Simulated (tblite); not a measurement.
Species: C6H8O2.
Bonds: O1–C2 (double), C2–O3, O3–C4, C4–C5 (double), C5–C6, C6–C7, C7–C8, C4–C8. Hydrogens: H9 on C2; H10 on C5; H11, H12 on C6; H13, H14 on C7; H15, H16 on C8.

Computed with GFN2-xTB (tblite), gas phase: Langevin dynamics at 400 K from the optimised GFN2-xTB geometry, time step 0.5 fs, friction 0.01 fs⁻¹, 2000 steps.

Start geometry:
```
atom  x, y, z in Å
O1      2.742   -1.649    0.165
C2      2.562   -1.085   -0.873
O3      1.528   -0.341   -1.235
C4      0.452   -0.112   -0.398
C5      0.211   -0.526    0.839
C6     -1.124   -0.035    1.312
C7     -1.532    1.015    0.262
C8     -0.663    0.722   -0.969
H9      3.271   -1.106   -1.720
H10     0.842   -1.148    1.445
H11    -1.069    0.385    2.317
H12    -1.832   -0.868    1.344
H13    -2.595    0.970    0.032
H14    -1.311    2.013    0.639
H15    -0.285    1.626   -1.446
H16    -1.204    0.147   -1.724
```

The statistics below take the 31 frames saved every 25 fs from 250 to 1000 fs; their kinetic temperature (all 3N coordinates) averages 416 K.

**Question.** How do the bond lengths spread?

**Answer.** 
```
  bond  start (Å)  mean (Å)  standard deviation (Å)  shortest (Å)  longest (Å)
 O1=C2      1.195     1.199                   0.026         1.155        1.256
 C2–O3      1.323     1.332                   0.041         1.256        1.409
 O3–C4      1.383     1.386                   0.035         1.315        1.457
 C4=C5      1.326     1.326                   0.022         1.275        1.356
 C5–C6      1.499     1.499                   0.032         1.431        1.566
 C6–C7      1.540     1.539                   0.035         1.472        1.606
 C7–C8      1.536     1.538                   0.030         1.485        1.610
 C4–C8      1.505     1.525                   0.041         1.426        1.611
 C2–H9      1.105     1.125                   0.025         1.067        1.165
C5–H10      1.073     1.085                   0.037         1.017        1.169
C6–H11      1.090     1.092                   0.031         1.028        1.150
C6–H12      1.094     1.102                   0.037         1.044        1.176
C7–H13      1.088     1.092                   0.024         1.047        1.146
C7–H14      1.090     1.096                   0.029         1.044        1.142
C8–H15      1.090     1.092                   0.030         1.038        1.154
C8–H16      1.093     1.102                   0.034         1.047        1.182
```

**Question.** Give the same statistics for bond angles, one of each kind among heavy atoms.

**Answer.** 
```
   angle  start (°)  mean (°)  standard deviation (°)  smallest (°)  largest (°)
O1–C2–O3      128.3     128.5                     3.4         122.9        134.9
C2–O3–C4      122.4     123.0                     4.3         115.0        132.2
O3–C4–C5      130.9     131.1                     4.2         123.5        140.2
O3–C4–C8      116.0     116.0                     4.0         104.3        122.3
C5–C4–C8      113.1     112.3                     2.4         107.7        117.4
C4–C5–C6      110.8     111.0                     2.6         104.6        115.9
C5–C6–C7      104.1     104.1                     2.7          98.6        108.7
C6–C7–C8      105.5     105.4                     2.7         101.3        109.9
C4–C8–C7      102.8     102.4                     2.5          97.5        107.2
```

**Question.** How far does each atom move about its mean position (frames aligned on the start, all atoms weighted alike), and what rms force does it feel?

**Answer.** 
```json
{"atom": "O1", "rms displacement (Å)": "0.38", "rms force (eV/Å)": "2.13"}
{"atom": "C2", "rms displacement (Å)": "0.13", "rms force (eV/Å)": "2.66"}
{"atom": "O3", "rms displacement (Å)": "0.18", "rms force (eV/Å)": "2.14"}
{"atom": "C4", "rms displacement (Å)": "0.13", "rms force (eV/Å)": "2.42"}
{"atom": "C5", "rms displacement (Å)": "0.14", "rms force (eV/Å)": "2.09"}
{"atom": "C6", "rms displacement (Å)": "0.11", "rms force (eV/Å)": "2.10"}
{"atom": "C7", "rms displacement (Å)": "0.14", "rms force (eV/Å)": "1.90"}
{"atom": "C8", "rms displacement (Å)": "0.13", "rms force (eV/Å)": "2.08"}
{"atom": "H9", "rms displacement (Å)": "0.27", "rms force (eV/Å)": "0.92"}
{"atom": "H10", "rms displacement (Å)": "0.27", "rms force (eV/Å)": "1.28"}
{"atom": "H11", "rms displacement (Å)": "0.31", "rms force (eV/Å)": "1.08"}
{"atom": "H12", "rms displacement (Å)": "0.27", "rms force (eV/Å)": "1.19"}
{"atom": "H13", "rms displacement (Å)": "0.38", "rms force (eV/Å)": "0.88"}
{"atom": "H14", "rms displacement (Å)": "0.40", "rms force (eV/Å)": "1.08"}
{"atom": "H15", "rms displacement (Å)": "0.36", "rms force (eV/Å)": "1.10"}
{"atom": "H16", "rms displacement (Å)": "0.34", "rms force (eV/Å)": "1.03"}
```

The displacements run from 0.11 to 0.40 Å, the largest at H14.

**Question.** Follow the torsions O1–C2–O3–C4 and C2–O3–C4–C5 through every second one of these frames.

**Answer.** 
```csv
t (fs),O1–C2–O3–C4 (°),C2–O3–C4–C5 (°)
250,-18,-16
300,8,-24
350,-17,6
400,15,-7
450,-4,-5
500,-13,14
550,14,17
600,-14,15
650,14,16
700,8,18
750,2,23
800,-12,-3
850,12,-15
900,2,-8
950,-8,-19
1000,-3,-44
```

Largest departure from the start value over all these frames: O1–C2–O3–C4 34° (start 0°), C2–O3–C4–C5 45° (start 0°).

**Question.** How widely does the potential energy scatter, against a harmonic estimate?

**Answer.** Mean 0.70 eV above the start, standard deviation 0.129 eV, range 0.51 to 1.00 eV. For 42 classical harmonic modes at 400 K the canonical values are 42kT/2 = 0.72 eV and kT·√(42/2) = 0.158 eV.

The run is classical and short, so these are rough statistics of one trajectory.

The cost below is that of the whole dynamics run. The run took 11 s of wall time on an Arm Neoverse V1 with one thread, shared host.
